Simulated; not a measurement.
Results of a calculation; reference values are marked as such.
Ionisation ladder of lithium, from Li I to Li III. Each ion is in the ground configuration listed by NIST, and IE = E(next ion) - E(this ion), with E = 0 for the bare nucleus. Code: a radial shooting solver on a logarithmic mesh with Libxc functionals. Model: scalar-relativistic Kohn-Sham, PBEsol, spin-polarised, spherical densities, finite nucleus; open shells are filled with parallel spins first; Fermi nuclear charge, rms radius 2.444 fm.

species,configuration,E (hartree),"IE, Delta-SCF (eV)",-e(HOMO) (eV),HOMO,<r> HOMO (bohr),"IE, NIST (eV)",kind,error (eV)
Li I,[He] 2s1,-7.39836,5.474,3.162,2s up,3.81,5.392,exp.,+0.082
Li II,[He],-7.19721,74.742,59.844,1s,0.581,75.640,theory,-0.899
Li III,1s1,-4.45051,121.10,102.83,1s up,0.506,122.45,theory,-1.3

Reference values: NIST Atomic Spectra Database (exp. = measured, semi-emp. = semi-empirical, theory = theoretical value adopted there). The ionisation energy per charge of the ion left behind rises most, in proportion, at Li II ([He]), from 5.474 to 37.371 eV.

Time and hardware: 3 timed runs behind this took 0.04 to 0.09 s of wall time each, on one thread (processor not recorded).
